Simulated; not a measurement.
A nudged elastic band was laid between two geometries of AlClF + ClH (5 atoms, charge 0, multiplicity 2).

The calculation used UKS PBE-D4/def2-SVP.

```
movable images  : 5
climbing image  : yes
spring          : 5.0 eV/Å²
optimiser       : quadratic models (default)
start path      : through a guess of the saddle point
force threshold : 0.05 eV/Å
iteration limit : 60
end points      : relaxed
```

Initial state:

```xyz
5
Properties=species:S:1:pos:R:3
Al 0.051 0.000 -0.132
H -0.026 0.000 2.127
Cl 1.877 0.000 -1.195
F -1.420 0.000 -0.935
Cl -0.014 0.000 3.465
```

Final state:

```xyz
5
Properties=species:S:1:pos:R:3
Al -0.060 0.000 -0.135
H -0.202 0.000 2.149
Cl 1.877 0.000 -0.972
F -1.427 0.000 -1.107
Cl 0.280 0.000 3.394
```

Task: Which bonds break or form, and what moves?

Result: No bond is made or broken.

Task: What energy profile does the band end with?

Result: The forces met the threshold. The highest image is number 0 of 0 to 6, 0.0 kcal/mol above the first end and 0.1 kcal/mol above the last; the last end lies 0.1 kcal/mol below the first. The highest image is an end point: on this band no image between the ends rises above it. A vibrational analysis next to that end finds imaginary modes (71i cm⁻¹), so it isn't a minimum.

```json
{"image": "0", "path coordinate (Å)": "0.00", "energy (kcal/mol)": "0.0"}
{"image": "1", "path coordinate (Å)": "0.07", "energy (kcal/mol)": "0.0"}
{"image": "2", "path coordinate (Å)": "0.15", "energy (kcal/mol)": "0.0"}
{"image": "3", "path coordinate (Å)": "0.23", "energy (kcal/mol)": "0.0"}
{"image": "4", "path coordinate (Å)": "0.31", "energy (kcal/mol)": "0.0"}
{"image": "5", "path coordinate (Å)": "0.39", "energy (kcal/mol)": "0.0"}
{"image": "6", "path coordinate (Å)": "0.47", "energy (kcal/mol)": "-0.1"}
```

The run took 100 s on 2 threads of Arm Neoverse V1, with other jobs on the host, peak memory 0.15 GiB.
